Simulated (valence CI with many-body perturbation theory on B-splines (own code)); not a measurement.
Rn XIV in brief

Level of theory: relativistic CI+MBPT: five valence electrons over a frozen Dirac-Fock core [Xe] 4f14, a basis of 7 s, 7 p, 8 d, 6 f, 4 g, 1 h functions for each j, with the one-electron correlation potential Σ1, the two-electron term Σ2, the three-electron term Σ3, Breit, model QED; selected CI, second order for the rest, scaled by the run's own slope (own B-spline code, finite nucleus).

No measured levels were compared; by estimate terms of the open shell hold to 2 to 4 % of their energy, and close levels can change places. Among the levels kept, up to 920 cm⁻¹ of a level comes from second order outside the variational space, and about a tenth of that is noise between levels of different J, which matters for small intervals. Excitations out of the core, of the other parity, are not computed and may begin above about 59.4 eV (a cautious bound); beyond it only levels of the ground parity were kept, without lifetimes.

Levels are named by their leading jj configuration (3d3/2^4 stands for four electrons in 3d with j = 3/2), which in mixed levels can hold well under half, so a name can repeat and another be missing.

Rates and lifetimes use the calculated energies. Strong lines usually hold to 10 to 20 %, long lifetimes can be off by a factor of two.

Task: What is the ground level?

Result: (5d3/2^4 5d5/2) J=5/2, composition 33 % 5d5 6S + 30 % 5d5 4P + 14 % 5d5 2D, g = 1.549.

Task: What is the ionisation energy?

Result: 264.73 eV; NIST lists 264 ± 3 eV (theoretical).

Task: Name the longest-lived excited levels whose lifetime is computed, and their main decay.

Result: (5d3/2^3 5d5/2^2) J=9/2 at 6.745 eV lives 104 ms, mostly by M1 to (5d3/2^3 5d5/2^2) J=7/2; (5d3/2^3 5d5/2^2) J=1/2 at 7.353 eV lives 19.8 ms, mostly by M1 to (5d3/2^3 5d5/2^2) J=3/2; (5d3/2^3 5d5/2^2) J=7/2 at 8.137 eV lives 10.6 ms, mostly by M1 to (5d3/2^4 5d5/2) J=5/2. The lifetime of (5d3/2^3 5d5/2^2) J=11/2 is too uncertain to give, and may be longer.

Task: How well does LS coupling describe the low levels?

Result: Among the lowest 20 levels the leading LS term, summed over configurations, holds 49 % on average. For single configurations the figures are 49 % in LS and 87 % in jj coupling. Terms mix most in the J = 5/2 level at 0.000 eV, where the leading one holds 33 %.

The run behind this took 27 min (wall time) on one thread of Intel Xeon at 2.3 GHz. The host was shared with other jobs, which can slow a run.
